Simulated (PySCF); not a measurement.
Spectra and structures to be paired. Theory: TDDFT B3LYP/def2-SVPD, vertical, gas phase, core orbitals frozen in the response (PySCF). Geometries: PBE0-D3(BJ)/def2-SVP; one conformer of each isolated species. Triplets are in the Tamm–Dancoff approximation. Relativistic effects are left out although some hold elements past zinc.

A. `F[Se](F)(F)(F)(F)F`
B. `C#CC(Cl)(Cl)Cl`
C. `[SeH]c1ccccc1`
D. `CSc1cnc(C)pc1`

Lowest singlet levels (six at most, fewer where fewer were computed) with oscillator strengths:

1. 3.61 eV (f 0.006); 3.63 eV (f 0.016); 4.14 eV (f 0.000); 4.46 eV (f 0.214); 5.08 eV (f 0.160); 5.22 eV (f 0.000); T1 2.91 eV
2. 6.49 eV (f 0.000 summed over 3 states); 7.28 eV (f 0.000 summed over 3 states); 7.66 eV (f 0.167 summed over 3 states) [of 10 roots; the last level is left out, as the window may have cut its degenerate partner]; T1 6.07 eV
3. 4.40 eV (f 0.001); 4.58 eV (f 0.008); 4.94 eV (f 0.230); 5.22 eV (f 0.020); 5.94 eV (f 0.032); 5.94 eV (f 0.006); T1 3.77 eV
4. 5.64 eV (f 0.000); 5.74 eV (f 0.003 summed over 2 states); 6.02 eV (f 0.004 summed over 3 states); 6.19 eV (f 0.014 summed over 2 states); 6.46 eV (f 0.084) [of 10 roots; the last level is left out, as the window may have cut its degenerate partner]; T1 4.76 eV

Question: Which spectrum belongs to which structure?

Answer: 1 = D, 2 = A, 3 = C, 4 = B.
- A: S1 at 6.49 eV, HOMO-2/HOMO-1/HOMO→LUMO (100%); Löwdin shares by element: HOMO (one of a set within 0.03 eV) fluorine 100% or more; LUMO fluorine 39% or more, selenium 21% (atoms not listed hold the other 39%); HOMO -12.59 and LUMO -4.56 eV; point group Oh, 6 of its 9 listed states under f = 0.0005.
- B: S1 at 5.64 eV, HOMO-1/HOMO→LUMO/LUMO+1 (≥74%); Löwdin shares by element: HOMO (one of a set within 0.03 eV) carbon 60% or more, chlorine 35% or more; LUMO (one of a set within 0.03 eV) carbon 54%, chlorine 30% or more (atoms not listed hold the other 16%); HOMO -8.49 and LUMO -1.44 eV; point group C3v, 2 of its 9 listed states under f = 0.0005.
- C: S1 at 4.40 eV, HOMO→LUMO+2 (98%); Löwdin shares by element: HOMO selenium 52%, carbon 29% or more (atoms not listed hold the other 19%); LUMO carbon 73% or more (atoms not listed hold the other 27%); HOMO -6.05 and LUMO -0.70 eV; point group Cs.
- D: S1 at 3.61 eV, HOMO-1→LUMO (90%), HOMO→LUMO (9%); Löwdin shares by element: HOMO sulfur 42%, carbon 31% or more (atoms not listed hold the other 27%); LUMO carbon 38% or more, phosphorus 31%, nitrogen 11% (atoms not listed hold the other 20%); HOMO -6.22 and LUMO -1.95 eV.

A slash joins orbitals within 0.01 eV of each other, whose weights are summed (≥ marks a lower bound).

Cost: 4 timed runs behind this (TDDFT B3LYP/def2-SVPD; inputs of 7 to 17 atoms) took 23 s to 5.5 min of wall time each, on one thread of Arm Neoverse V2 or Intel Xeon 6975P-C (where recorded). Some hosts were shared with other jobs.
